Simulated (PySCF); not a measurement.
C2HCl2, doublet (typed; the unrestricted solution is spin-contaminated), geometry from GFN2-xTB.

PySCF was given this input:
```python
from pyscf import gto, scf, mp

mol = gto.Mole()
mol.atom = '''
    Cl    1.83526378   -0.19392347    0.10983362
    C     0.39670857   -0.97066972    0.11189349
    C    -0.86870077   -0.74728406    0.02765196
    Cl   -1.57280891    0.88873618   -0.16270668
    H    -1.62977964   -1.50409344    0.06156942
'''
mol.basis = '3-21g'
mol.spin = 1
mol.verbose = 5
mol.build()

mf = scf.UHF(mol)
mf.kernel()

pt = mp.MP2(mf)
pt.kernel()
print('E(MP2) = %.10f' % pt.e_tot)
mf.analyze()
```

### Question
What does this run give for the total energy, SCF-reference <S^2>?

### Answer

The total energy is -990.6178 Eh and the SCF-reference <S^2> is 0.975.

These values belong to the state on which the SCF converged, which isn't shown to be the lowest.
